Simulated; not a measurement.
Valence configurations of Rn+. Method: scalar-relativistic Kohn-Sham, r2SCAN, spin-polarised, spherical densities, finite nucleus; open shells are filled with parallel spins first (spin-orbit coupling, left out, can overturn this in heavy ions); meta-GGA in the generalised Kohn-Sham scheme; Fermi nuclear charge, rms radius 5.6915 fm; computed with a radial shooting solver on a logarithmic mesh with Libxc functionals. Energies are relative to [Hg] 6p5; eigenvalues in eV for spin up.

| valence | E (eV) | moment (Bohr magnetons) | e(4f) | e(5d) | e(6p) | e(6s) |
|---|---|---|---|---|---|---|
| [Hg] 6p5 | 0.000 | 1 | -228.45 | -56.819 | -16.677 | -31.822 |
| [Xe] 4f14 5d9.5 6s2 6p5.5 | 20.764 | 1 | -232.07 | -59.554 | -17.176 | -32.829 |
| [Xe] 4f14 5d10 6s1 6p6 | 15.108 | 1 | -230.27 | -58.558 | -17.407 | -33.056 |
| [Xe] 4f14 5d9 6s2 6p6 | 42.181 | 1 | -235.68 | -62.265 | -17.663 | -33.813 |
| [Xe] 4f13.5 5d10 6s2 6p5.5 | 108.72 | 1 | -240.18 | -60.499 | -17.221 | -32.924 |
| [Xe] 4f13 5d10 6s2 6p6 | 222.35 | 1 | -252.04 | -64.212 | -17.757 | -34.011 |

NIST lists [Hg] 6p5 as the ground configuration; this level of theory agrees among the configurations tried. The energies are those of spherical high-spin densities, not of single terms.

Run times: 6 timed runs behind this took 0.35 to 0.37 s of wall time each (median 0.36 s), on one thread (processor not recorded).
